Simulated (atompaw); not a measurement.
Building the PAW (atompaw) potential for indium (In) (PBE, scalar-relativistic).

Input for atompaw 4.2.0.5:

```
In 49
GGA-PBE scalarrelativistic loggrid 1500 logderivrange -4 5 226
5 5 4 0 0 0
5 1 0
0 0 0
c
c
c
c
v
c
c
c
v
c
v
2
2.50 2.30 2.20 1.40
y
-0.15
n
y
2.3
n
y
0.75
n
custom rrkj gramschmidtortho besselshape
bessel
2.50
2.30
2.50
2.50
2.50
2.50
PWSCFOUT
UPFDX 0.0125d0 UPFXMIN -7.d0 UPFZMESH 49.d0
END
```

Command:

```bash
atompaw < In.input > In.log
```

Resulting log (summary file):

```
Completed calculations for In (AE)

 Exchange-correlation type: GGA, Perdew-Burke-Ernzerhof

 Radial integration grid is logarithmic
 r0 =   1.7725997E-04 h =   8.6857385E-03   n =      1500 rmax =   8.0000000E+01

 Scalar relativistic calculation

 AEatom converged in  24 iterations
   nz     =  49.00
   delta  =       2.251222134455E-15

 All Electron Orbital energies:
  n  l      occupancy      energy
  1  0      2.0000000E+00 -2.0404618E+03
  2  0      2.0000000E+00 -3.0598255E+02
  3  0      2.0000000E+00 -5.8507187E+01
  4  0      2.0000000E+00 -9.3434253E+00
  5  0      2.0000000E+00 -1.0969925E+00
  2  1      6.0000000E+00 -2.7468661E+02
  3  1      6.0000000E+00 -4.8259070E+01
  4  1      6.0000000E+00 -6.2913964E+00
  5  1      0.0000000E+00 -6.1969884E-01
  3  2      1.0000000E+01 -3.2352113E+01
  4  2      1.0000000E+01 -1.9163320E+00

 Total energy
   Total                    :   -11762.87781217515658

 ---
 Completed calculations for In (SC)

 Exchange-correlation type: GGA, Perdew-Burke-Ernzerhof

 Radial integration grid is logarithmic
 r0 =   1.7725997E-04 h =   8.6857385E-03   n =      1500 rmax =   8.0000000E+01

 Scalar relativistic calculation

 SCatom converged in   2 iterations
   nz     =  49.00
   delta  =       6.461060143489E-17

 Valence Electron Orbital energies:
  n  l      occupancy      energy
   5  0      2.0000000E+00 -1.0969925E+00
   5  1      0.0000000E+00 -6.1969884E-01
   4  2      1.0000000E+01 -1.9163320E+00

 Total energy
   Total                    :   -11762.87781214644383
   Valence                  :     -410.18742052280118

 PAW parameters:
       lmax =            2
         rc =    2.5001439105240144
        irc =         1101
   rc_shape =    2.3121339436317396
    rc_vloc =    2.2138626336489495
    rc_core =    1.4092176230567459
   Vloc: truncated form - Vps(r)=A.sin(qr)/r for r<rc
   Projector type: RRKJ pseudization + Gram-Schmidt ortho.
   Bessel compensation charge shape zeroed at   2.3121E+00

 Number of basis functions     6
 No.   n  nodes  l      Energy         Cp coeff         Occ
  1    5    4    0   -0.1096993E+01  0.1000000E+01  0.2000000E+01
  2  999    5    0   -0.1500000E+00  0.1968313E-01  0.0000000E+00
  3    5    3    1   -0.6196988E+00  0.1000000E+01  0.0000000E+00
  4  999    4    1    0.2300000E+01  0.1761161E+00  0.0000000E+00
  5    4    1    2   -0.1916332E+01  0.1000000E+01  0.1000000E+02
  6  999    2    2    0.7500000E+00  0.2095831E+00  0.0000000E+00

 Eigenvalues of overlap operator (in the basis of projectors):
    1        1.19239245E-02
    2        3.78981873E-01
    3        1.66765279E+00
    4        1.80545352E+00
    5        2.79001229E+00
    6        7.92074357E+01

 Orbital leakage outside PAW augmentation regions
   orb  is_core?  %out_of_sphere
   1 0    T           0.00
   2 0    T           0.00
   3 0    T           0.00
   4 0    T           0.01
   5 0    F          43.92
   2 1    T          -0.00
   3 1    T           0.00
   4 1    T           0.07
   5 1    F          69.55
   3 2    T           0.00
   4 2    F           2.16

 Summary of PAW energies
   Total valence energy     :   -410.18623695263250
   Smooth energy            :      9.37430516677429
   One center               :   -419.56054211940676
   Smooth kinetic           :     10.91845257880607
   Vloc energy              :      3.69438975710460
   Smooth exch-corr         :    -11.45365641400759
   One-center xc            :   -307.19962918958100
```

The run took about 1.4 s on one core of a shared server CPU.
